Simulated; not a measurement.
mer-Ir(salicylaldiminate)3 (C21H18IrN3O3). The state is a singlet with charge 0. Geometry PBE-D4/def2-SVP; atoms count from 1.

```xyz
46

C     0.108    0.407   -3.067
C     0.955    0.666   -4.191
C     0.447    0.802   -5.475
C    -0.944    0.689   -5.726
C    -1.794    0.441   -4.659
C    -1.318    0.294   -3.321
C    -2.303    0.034   -2.310
C     2.118    1.059    1.280
C     3.386    0.861    1.916
C     4.102    1.915    2.464
C     3.602    3.241    2.416
C     2.375    3.468    1.812
C     1.603    2.414    1.236
C     0.347    2.776    0.650
C    -1.365   -1.450    2.241
C    -2.024   -1.432    3.510
C    -2.251   -2.595    4.234
C    -1.834   -3.855    3.739
C    -1.191   -3.906    2.511
C    -0.939   -2.738    1.731
C    -0.266   -2.932    0.477
Ir   -0.289   -0.026   -0.150
N    -2.072   -0.124   -1.028
N    -0.517    1.969    0.085
N     0.034   -2.000   -0.388
O     0.694    0.286   -1.904
O     1.531    0.005    0.786
O    -1.212   -0.294    1.644
H     2.031    0.753   -3.985
H     1.138    1.001   -6.310
H    -1.339    0.796   -6.746
H    -2.879    0.350   -4.831
H    -3.353   -0.039   -2.653
H    -2.894   -0.310   -0.438
H     3.765   -0.171    1.946
H     5.074    1.715    2.942
H     4.175    4.072    2.852
H     1.965    4.490    1.765
H     0.088    3.851    0.687
H    -1.363    2.424   -0.277
H    -2.338   -0.449    3.889
H    -2.760   -2.532    5.209
H    -2.013   -4.772    4.318
H    -0.854   -4.875    2.108
H     0.019   -3.974    0.234
H     0.553   -2.304   -1.222
```

In the def2 sets Ir takes a core potential; there is no spin–orbit coupling. Single mean-field runs in def2-TZVP are fitted with def2-universal-jkfit. The restricted singlet is unstable towards broken spin symmetry in Hartree–Fock (as tested in another run); at PBE0-D4/def2-TZVP this wasn't settled.

Q: Estimate the Mulliken populations of the heavy atoms from the PBE0/def2-TZVP orbitals of the program.

A: 
```
atom  charge (e)  d electrons
  C1        0.24            –
  C2       -0.24            –
  C3       -0.09            –
  C4       -0.14            –
  C5       -0.23            –
  C6        0.15            –
  C7       -0.10            –
  C8        0.31            –
  C9       -0.24            –
 C10       -0.08            –
 C11       -0.15            –
 C12       -0.21            –
 C13        0.13            –
 C14       -0.07            –
 C15        0.25            –
 C16       -0.23            –
 C17       -0.09            –
 C18       -0.14            –
 C19       -0.22            –
 C20        0.16            –
 C21       -0.08            –
Ir22        0.81         7.04
 N23       -0.33            –
 N24       -0.28            –
 N25       -0.27            –
 O26       -0.45            –
 O27       -0.46            –
 O28       -0.47            –
```
Mulliken values depend strongly on the basis.

Q: And the Mayer bond orders between heavy atoms (over 0.3)?

A: Ir22–N23 0.67 (1.99 Å); Ir22–N24 0.60 (2.02 Å); Ir22–N25 0.60 (2.01 Å); Ir22–O26 0.53 (2.04 Å); Ir22–O27 0.52 (2.05 Å); Ir22–O28 0.53 (2.03 Å); C1–C2 1.33 (1.43 Å); C1–C6 1.22 (1.45 Å); C1–O26 1.34 (1.31 Å); C2–C3 1.50 (1.39 Å); C3–C4 1.29 (1.42 Å); C4–C5 1.54 (1.39 Å); C5–C6 1.22 (1.43 Å); C6–C7 1.14 (1.44 Å); C7–N23 1.70 (1.31 Å); C8–C9 1.32 (1.43 Å); C8–C13 1.24 (1.45 Å); C8–O27 1.33 (1.30 Å); C9–C10 1.50 (1.39 Å); C10–C11 1.29 (1.42 Å); C11–C12 1.54 (1.39 Å); C12–C13 1.21 (1.43 Å); C13–C14 1.17 (1.43 Å); C14–N24 1.72 (1.31 Å); C15–C16 1.33 (1.43 Å); C15–C20 1.23 (1.45 Å); C15–O28 1.32 (1.31 Å); C16–C17 1.49 (1.39 Å); C17–C18 1.30 (1.42 Å); C18–C19 1.53 (1.39 Å); C19–C20 1.22 (1.43 Å); C20–C21 1.14 (1.44 Å); C21–N25 1.73 (1.31 Å).
